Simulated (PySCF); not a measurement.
HgI$_{2}$, triplet, at the geometry of the source list (a higher spin typed on purpose: for a closed-shell molecule this is an excited state) (core potentials on Hg, I); HF/def2-SV(P) in PySCF.

This input is right and runs as meant.

Input for PySCF:
```python
from pyscf import gto, scf

mol = gto.Mole()
mol.atom = '''
    Hg   -0.000000    0.000000   -0.000000
    I    -0.233400    2.014400   -1.612700
    I     0.233400   -2.014400    1.612700
'''
mol.basis = 'def2-sv(p)'
mol.ecp = {'Hg': 'def2-sv(p)', 'I': 'def2-sv(p)'}
mol.charge = 0
mol.spin = 2
mol.verbose = 3
mol.build()

mf = scf.UHF(mol)
mf.kernel()
```

It converges to -745.75011 Eh.

Edit:
```diff
 mol.atom = '''
-    Hg   -0.000000    0.000000   -0.000000
-    I    -0.233400    2.014400   -1.612700
-    I     0.233400   -2.014400    1.612700
+Hg   -0,00000000    0.00000000   -0.00000000
+I    -0.23340000    2.01440000   -1.61270000
+I     0.23340000   -2.01440000    1.61270000
 '''
```

Problem. Predict the outcome of the edited job.

Solution. A coordinate of atom 1 has a decimal comma. The program raises no error, but reads the comma as a separator, which shifts the numbers on that line. All coordinates of Hg are zero, so the atom stays at the origin and the energy is the same as for the correct input, -745.75011 Eh. Only for that reason does the slip do no harm here.

Edit:
```diff
 mol.spin = 2
+mol.unit = 'Bohr'
 mol.build()
```

Problem. What does the program do after this edit?

Solution. unit='Bohr' was typed over coordinates in ångström. The run ends without an error, but with the wrong result: -739.20662 Eh against -745.75011 Eh for the correct input (6.54 Eh). Signs: nuclear repulsion 506.57 Eh in place of 268.06 Eh; <S^2> 2.01 in place of 2.04.

Edit:
```diff
 '''
-mol.basis = 'def2-sv(p)'
-mol.ecp = {'Hg': 'def2-sv(p)', 'I': 'def2-sv(p)'}
+mol.basis = 'def2-s(vp)'
+mol.ecp = {'Hg': 'def2-s(vp)', 'I': 'def2-s(vp)'}
 mol.charge = 0
```

Problem. What happens when this is run?

Solution. The basis name is misspelt as def2-s(vp). The run stops with an error: `pyscf.lib.exceptions.BasisNotFoundError: def2-s(vp)`.

Edit:
```diff
 mol.atom = '''
-    Hg   -0.000000    0.000000   -0.000000
-    I    -0.233400    2.014400   -1.612700
-    I     0.233400   -2.014400    1.612700
+Hg   -0.00000000    0.00000000   -0.00000000
+I    -0.44106208    3.80666431   -3.04756132
+I     0.44106208   -3.80666431    3.04756132
 '''
```

Problem. Predict the outcome of the edited job.

Solution. Coordinates in bohr were typed where the program reads ångström. The run ends without an error, but with the wrong result: -745.84931 Eh against -745.75011 Eh for the correct input (-62.25 kcal/mol). Signs: nuclear repulsion 141.85 Eh in place of 268.06 Eh; <S^2> 2.01 in place of 2.04.
